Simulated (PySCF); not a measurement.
CH₇AlGeO (SMILES C[O][AlH][GeH3]), singlet, at a GFN2-xTB geometry (such geometries of metal compounds can be far from the true shape); PySCF with PBE0/6-31G.

This input is right and runs as meant.

The PySCF input:
```python
from pyscf import gto, scf, dft

mol = gto.Mole()
mol.atom = '''
    Al    1.041685    0.191980   -0.390420
    Ge   -0.549090   -0.040224    1.422223
    H    -1.274807   -1.367456    1.487669
    H    -0.135971    0.118200    2.864332
    H    -1.738662    0.895238    1.372085
    H     2.535978    0.502585   -0.206388
    O     0.503386    0.005304   -1.933588
    C     0.103716   -0.142334   -3.269645
    H    -0.060220   -1.198772   -3.491723
    H    -0.824085    0.407163   -3.440835
    H     0.877341    0.246033   -3.934232
'''
mol.basis = '6-31g'
mol.charge = 0
mol.spin = 0
mol.verbose = 4
mol.build()

mf = dft.RKS(mol)
mf.xc = 'pbe0'
mf.kernel()
```

It converges to -2436.04902 Eh.

Edit:
```diff
 mf = dft.RKS(mol)
-mf.xc = 'pbe0'
+mf.xc = '0.25*HF + PBE, PBE'
 mf.kernel()
```

**Question.** What does the program do after this edit?

**Answer.** The exchange weights add up to more than one. The run ends without an error, but with the wrong result: -2463.93743 Eh against -2436.04902 Eh for the correct input (-27.89 Eh). Signs: functional in use 0.25*HF + PBE, PBE in place of pbe0.

Edit:
```diff
 mf = dft.RKS(mol)
-mf.xc = 'pbe0'
+mf.xc = '0.25*HF + 0.75*PBE + PBE'
 mf.kernel()
```

**Question.** What happens when this is run?

**Answer.** The text has no comma between exchange and correlation. The run ends without an error, but with the wrong result: -2550.73354 Eh against -2436.04902 Eh for the correct input (-114.68 Eh). Signs: functional in use 0.25*HF + 0.75*PBE + PBE in place of pbe0.
